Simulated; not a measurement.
Results of a calculation; reference values are marked as such.
Task: Species: Am LXI. Configuration: [Ar] 3d10 4s2 4p5. Code: a radial shooting solver on a logarithmic mesh with Libxc functionals. Model: Dirac Kohn-Sham, LB94 model potential, spin-unpolarised, spherical densities, finite nucleus; open shells fill j = l - 1/2 first; Fermi nuclear charge, rms radius 5.9048 fm. Some entries of the table are withheld. Estimate them.

| orbital | occ. | eigenvalue (Ry) | <r^2> (bohr^2) |
|---|---|---|---|
| 1s1/2 | 2 | -9483.945 | 0.0002385 |
| 2s1/2 | 2 | -2006.796 | 0.003481 |
| 2p1/2 | 2 | -1950.510 | (1) |
| 2p3/2 | 4 | -1617.078 | (2) |
| 3s1/2 | 2 | -696.3224 | (3) |
| 3p1/2 | 2 | (4) | (5) |
| 3p3/2 | 4 | (6) | (7) |
| 3d3/2 | 4 | -550.8566 | 0.01864 |
| 3d5/2 | 6 | -534.6625 | 0.02009 |
| 4s1/2 | 2 | -335.8790 | (8) |
| 4p1/2 | 2 | -324.5422 | (9) |
| 4p3/2 | 3 | -297.1449 | (10) |

Result: 
(1) 2p1/2 <r^2> (bohr^2): 0.002374
(2) 2p3/2 <r^2> (bohr^2): 0.003525
(3) 3s1/2 <r^2> (bohr^2): 0.02198
(4) 3p1/2 eigenvalue (Ry): -670.7359
(5) 3p1/2 <r^2> (bohr^2): 0.01958
(6) 3p3/2 eigenvalue (Ry): -590.7480
(7) 3p3/2 <r^2> (bohr^2): 0.02514
(8) 4s1/2 <r^2> (bohr^2): 0.08601
(9) 4p1/2 <r^2> (bohr^2): 0.08319
(10) 4p3/2 <r^2> (bohr^2): 0.09973

The run behind this took 0.06 s (wall time) on one thread (processor not recorded).
